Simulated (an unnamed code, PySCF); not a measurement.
Energy difference 2 R1 + R2 → 2 P1, each structure at its B3LYP-D3(BJ)/def2-TZVP stationary point, reached from a drawn start (curvature not checked).
R1, OZr (SMILES [O]=[Zr]) (charge 0, multiplicity 1):
```xyz
2

Zr    -0.0092    -0.0184    -0.8586
O      0.0092     0.0184     0.8586
```
P1: O2Zr (SMILES [O]=[Zr]=[O]), charge 0, multiplicity 1.
R2: O2 (SMILES O=O), charge 0, multiplicity 3.

P less R. No zero-point or thermal terms; singlets are restricted closed shells; open shells are unrestricted; no spin–orbit coupling. The spin states of the d-block species are the ones drawn and need not be the lowest.

Frozen-core correlation throughout.

Codes used: unnamed code (Gaussian basis) for Hartree–Fock, density functionals and correlated methods; PySCF for the D3/D4 terms. Each number belongs to the level named beside it. Elements past Kr take the def2 small-core potentials, without spin–orbit coupling.

PBE/def2-TZVPP gives -189.88 kcal/mol for the reaction energy.

Task: How do the other levels lie against it? Give each less PBE: PBE-D3(BJ)/def2-TZVPP, r2SCAN/def2-TZVPP, B3LYP/def2-TZVPP, wB97M-V/def2-TZVPP, B2PLYP/def2-TZVPP, MP2/def2-QZVPP, CCSD(T)/def2-QZVPP.

Result: PBE-D3(BJ)/def2-TZVPP -0.72; r2SCAN/def2-TZVPP -11.34; B3LYP/def2-TZVPP 12.87; wB97M-V/def2-TZVPP 15.45; B2PLYP/def2-TZVPP 4.31; MP2/def2-QZVPP -16.95; CCSD(T)/def2-QZVPP 11.31 kcal/mol. 4 of 7 lie above PBE; the widest gap is to MP2/def2-QZVPP.

The unnamed code is an electronic-structure program.
